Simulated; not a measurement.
The fermium ion Fm2+, 98 electrons, occupied as [Xe] 4f14 5d10 5f12 6p6 7s2 (not the ground configuration). Calculated with a radial shooting solver on a logarithmic mesh with Libxc functionals: scalar-relativistic Kohn-Sham, exchange-only B88, spin-polarised, spherical densities, point nucleus; open shells are filled with parallel spins first (spin-orbit coupling, left out, can overturn this in heavy ions).

Normalised radial functions P(r) = r R(r), r in bohr:

```
   r/bohr * 6p up, o 7s down (the largest magnitude, 0.952, reaches the edge; | marks zero, & curves that meet)
0.0008041                             *o
 0.001099                             *o
 0.001501                             *o
  0.00205                             *o
 0.002801                             * o
 0.003827                             |*o
 0.005228                             |*o
 0.007142                             |o*
 0.009757                             |o *
  0.01333                             o   *
  0.01821                            o|    *
  0.02488                           o |    *
  0.03426                           o |    *
   0.0468                            o| *
  0.06394                          *  |o
  0.08735                      *      |  o
   0.1193                       *     | o
    0.163                           o | *
   0.2227                        o    |         *
   0.3043                             o    *
   0.4157                    *        |     o
   0.5679               *             |   o
   0.7759                       o     | *
     1.06                   o         |                    *
     1.46                             o                          *
    1.994                             |             o   *
    2.724                             |      *            o
    3.722                             | *            o
    5.085                             *     o
    6.946                             *o
     9.49                             &
```

6p up: eigenvalue -47.917 eV, 4 radial nodes at r = 0.0532, 0.151, 0.342, 0.759 bohr, <r> = 1.53 bohr, 90 % of the charge inside 2.20 bohr. 7s down: eigenvalue -18.510 eV, 6 radial nodes at r = 0.0131, 0.0550, 0.142, 0.308, 0.642, 1.46 bohr, <r> = 3.01 bohr, 90 % of the charge inside 4.28 bohr.

The calculation behind this took 0.43 s on one thread (processor not recorded).
